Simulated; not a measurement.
Consider the atomization: `C[CH](O)[SnH3]` → 2 C• + 8 H• + O• + Sn•.

Isolated molecules relaxed with PBE0-D4/def2-TZVP; ΔE leaves out vibrations. CBS: MP2 limit from def2 TZ/QZ plus the TZ coupled-cluster correction, frozen cores. This one scheme is used for every species, atoms too. DFT in def2-TZVPP. B3LYP here is the variant with VWN-RPA as its local correlation; programs differ in this. No spin–orbit coupling; open shells (•) take unrestricted orbitals. Spin–orbit coupling would lower the free atoms: a little for C, O; strongly for Sn. def2 core potentials past Kr. Bonds to Sn are less sure, by a few kJ/mol each and by 10 to 20 or more in all where they break to atoms, as the def2 sets lack core-valence functions. Each species was taken in one conformer, which may not be the lowest.

| level | ΔE (eV) | difference from CCSD(T)/CBS |
| --- | --- | --- |
| PBE-D4 | 41.58 | 0.25 |
| r2SCAN-D4 | 41.09 | -0.24 |
| ωB97X-V | 41.30 | -0.03 |
| ωB97M-V | 41.18 | -0.15 |
| B2PLYP | 40.56 | -0.77 |
| PBE0 | 40.79 | -0.54 |
| B3LYP | 40.66 | -0.67 |
| HF/def2-TZVPP | 29.55 | -11.78 |
| MP2/def2-TZVPP | 40.37 | -0.96 |
| CCSD(T)/def2-TZVPP | 40.34 | -0.99 |
| HF/def2-QZVPP | 29.60 | -11.73 |
| MP2/def2-QZVPP | 40.95 | -0.38 |
| SCS-MP2/def2-QZVPP | 41.08 | -0.25 |
| HF/CBS(def2) | 29.61 | -11.72 |
| MP2/CBS(def2) | 41.36 | 0.03 |
| CCSD/CBS(def2) | 40.78 | -0.55 |
| CCSD(T)/CBS | 41.33 | 0 |

Largest T1 diagnostic among the species: 0.012.

The D4 term adds +0.37 eV with B3LYP and +0.20 eV with PBE0; it sums over pairs of atoms, weighted by their polarisabilities, and B3LYP, whose exchange is more repulsive, gets the larger term. In def2-TZVPP, CCSD(T) changes the Hartree–Fock value by +10.79 eV (the triples alone add +0.55 eV) and MP2 changes it by +10.82 eV; breaking electron pairs costs correlation energy, which Hartree–Fock lacks. From PBE to PBE0 (25 % exact exchange), in def2-TZVPP and without D4, ΔE moves by −0.56 eV: exact exchange takes away binding that semilocal exchange gives to molecules.

For atomizations the MP2-based limit and the directly extrapolated one differ by several kJ/mol either way, and by 10 to 25 for some Ge, Se and Sn compounds, so smaller differences from it don't rank the levels.

Wall times of runs on species here (12 atoms): PBE-D4/def2-TZVPP single point, 2.1 s; PBE0-D4/def2-TZVPP single point, 2.4 s; wB97X-V/def2-TZVPP single point, 7 s; wB97M-V/def2-TZVPP single point, 10 s; MP2/def2-QZVPP single point, 19 s; CCSD(T)/def2-TZVPP single point, 3.2 min. They ran on 4 threads of Arm Neoverse V2. The hosts were shared, and the program was a development build.
